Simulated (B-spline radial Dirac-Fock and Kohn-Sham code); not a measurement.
**X-ray scattering factor of Bk⁶⁴⁺**

System: berkelium as Bk⁶⁴⁺, configuration [Ar] 3d10 4s2 4p3.

The computed values come from a radial finite-basis atomic code: configuration-average Dirac-Fock orbitals. f₀ is the Fourier transform of the spherical electron density, S the Waller-Hartree incoherent function, and s = sin θ/λ. The electron scattering factor follows from the Mott-Bethe formula f_e = 0.023934 Å⁻¹·(Z − f₀)/s².

```
s (Å⁻¹)      f₀       S  f_e (Å)
      0  33.000   0.000        –
   0.07  32.971   0.030  312.749
   0.09  32.952   0.050  189.250
   0.11  32.928   0.075  126.735
   0.13  32.900   0.105   90.779
   0.16  32.849   0.158   59.976
    0.2  32.765   0.246   38.435
   0.25  32.634   0.381   24.649
   0.32  32.404   0.617   15.098
   0.39  32.122   0.902   10.209
   0.49  31.633   1.387    6.516
   0.61  30.928   2.068    4.250
   0.76  29.889   3.030    2.781
   0.94  28.464   4.280    1.856
   1.18  26.381   5.986    1.214
   1.46  23.870   7.898    0.821
   1.82  20.792  10.133    0.551
   2.26  17.516  12.518    0.372
   2.82  14.170  15.101    0.249
   3.51  11.017  17.761    0.167
   4.37   8.212  20.523    0.111
   5.43   6.174  23.257    0.074
   6.76   4.972  25.749    0.048
```

f₀ starts at the number of electrons, 33, and has fallen to half at s ≈ 2.43 Å⁻¹. The sum of ⟨r²⟩ over the electrons is 0.8041 bohr². For an ion f_e diverges as s goes to zero, because of the net charge.
